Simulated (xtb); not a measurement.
CeO$_{2}$ (SMILES [O]=[Ce]=[O]), set up as a singlet, geometry from GFN2-xTB (such geometries of metal compounds can be far from the true shape). GFN2-xTB keeps the 4f electron of cerium in the core and so treats it as trivalent. This leaves an odd number of valence electrons and a hole smeared over the highest oxygen levels, not the true closed-shell Ce(IV) state.

Here is a job for xtb.
```
$ xtb mol.xyz --gfn 2 --alpb thf --json

# file mol.xyz
3

Ce    -0.16924966     0.08770245    -0.18012469
O      1.87597302    -0.06772443    -0.41145043
O     -0.64891296    -0.56811834     1.71735447
```

Question: What is the computed dipole moment (GFN2-xTB with ALPB(thf) (xtb))?

Answer: 7.06 D

Question: Predict the HOMO-LUMO gap from GFN2-xTB with ALPB(thf), taken from the highest partly filled level to the lowest empty one.

Answer: 2.17 eV

Question: What partial charges in atom order does GFN2-xTB with ALPB(thf) give?

Answer: Ce1 0.83, O2 -0.41, O3 -0.41

Question: Predict the total energy from GFN2-xTB with ALPB(thf).

Answer: -9.020751 Ha
